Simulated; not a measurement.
`C=C(F)C(F)=C(F)F`. The species carries charge 0 and has multiplicity 1.

Cartesian coordinates in Å:
```
C 0.080 -1.811 0.535
C 0.437 -0.639 0.032
F 1.652 -0.454 -0.492
C -0.404 0.541 -0.014
F -1.625 0.385 0.505
C -0.101 1.743 -0.507
F -0.944 2.741 -0.495
F 1.036 2.073 -1.048
H -0.906 -1.941 0.955
H 0.774 -2.639 0.528
```

Question: List the harmonic frequencies (cm⁻¹, unscaled) at PBE0-D4/def2-TZVP. (Best estimate.)

Answer: The calculation gave: 63, 144, 176, 288, 350, 376, 411, 560, 573, 598, 682, 733, 739, 874, 961, 1111, 1239, 1353, 1401, 1442, 1725, 1825, 3203, 3306.

Question: Is this a minimum?

Answer: Yes, all 24 modes are real.

Question: Give the ideal-gas thermochemistry at 298.15 K and 1 bar (rigid rotor, harmonic oscillator; point group Cs, symmetry number 1).

Answer: Zero-point energy 144.4 kJ/mol; H(298) − E = 166.1 kJ/mol; entropy 358.4 J/(mol·K), of which translation 169.2, rotation 118.6, vibration 70.6; G(298) − E = 59.2 kJ/mol. Modes under 100 cm⁻¹ are hindered rotations or soft bends, so the harmonic entropy is rough.

Wall times of runs on this molecule (10 atoms): PBE0-D4/def2-TZVP relaxation, 20 s; PBE0-D4/def2-TZVP vibrational analysis, 2.2 min. They ran on 8 threads of Arm Neoverse V1. The hosts were shared, so the times are rough. The program was a development build.
